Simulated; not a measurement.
Reactions of `[GaH2][CH2][GeH3]`.

Isolated molecules relaxed with PBE0-D4/def2-TZVP; ΔE leaves out vibrations. CBS: MP2 limit from def2 TZ/QZ plus the TZ coupled-cluster correction, frozen cores. This one scheme is used for every species. For Ga, Ge outer-core shells are correlated without core-valence functions, which leaves a few kJ/mol of doubt a bond. Scalar relativity is left out up to krypton. One conformer a species, not always the lowest. Close contacts that the SMILES don't draw, and that count in the energies: Ga···S 2.62 Å in `S[CH2][GaH2]`; Ga···N 2.54 Å in `C[CH](N)[GaH2]`.

Problem. Order these by ΔE at CCSD(T)/CBS, lowest first. (Best estimate.)
A. `[GaH2][CH2][GeH3]` + H₂S → `S[CH2][GeH3]` + `[GaH3]`
B. `[GaH2][CH2][GeH3]` + `C[O][AlH][Cl]` → `[Cl][AlH][GeH3]` + `CO[CH2][GaH2]`
C. `[GaH2][CH2][GeH3]` + `SS[SiH2]Cl` → `Cl[SiH2][S][GeH3]` + `S[CH2][GaH2]`
D. `[GaH2][CH2][GeH3]` + `NB(F)S` → `[NH2][GaH2]` + `FB(S)[CH2][GeH3]`
E. `[GaH2][CH2][GeH3]` + `O[SiH](S)Cl` → `S[SiH](Cl)[O][GaH2]` + `[CH3][GeH3]`
F. `[GaH2][CH2][GeH3]` + `[CH3][Al]([OH])[F]` → `[CH3][Al]([F])[O][GeH3]` + `[CH3][GaH2]`
G. `[GaH2][CH2][GeH3]` + `BC(O)[SiH3]` → `B[CH](O)[GeH3]` + `[SiH3][CH2][GaH2]`
H. `[GaH2][CH2][GeH3]` + `CC(N)F` → `C[CH](N)[GaH2]` + `F[CH2][GeH3]`

Solution. E (-22.3 kcal/mol), C (-11.8 kcal/mol), F (-8.4 kcal/mol), G (-2.5 kcal/mol), D (+7.2 kcal/mol), A (+15.5 kcal/mol), H (+27.5 kcal/mol), B (+50.3 kcal/mol).

Largest T1 diagnostic: 0.014, for `[NH2][GaH2]`.

Wall times of runs on species here (3 to 12 atoms): PBE0-D4/def2-TZVP relaxation (25 runs), 0.6 s to 3 min each on 2 to 4 threads, plus one NVIDIA H100 GPU for one of the runs; PBE0-D4/def2-TZVP vibrational analysis (22 runs), 2.9 s to 3.2 min each on 2 to 4 threads, plus one NVIDIA H100 GPU for one of the runs. They ran on various AMD EPYC, Arm Neoverse and Intel Xeon processors (where recorded). Some hosts and some GPUs were shared with other jobs. The program was a development build.
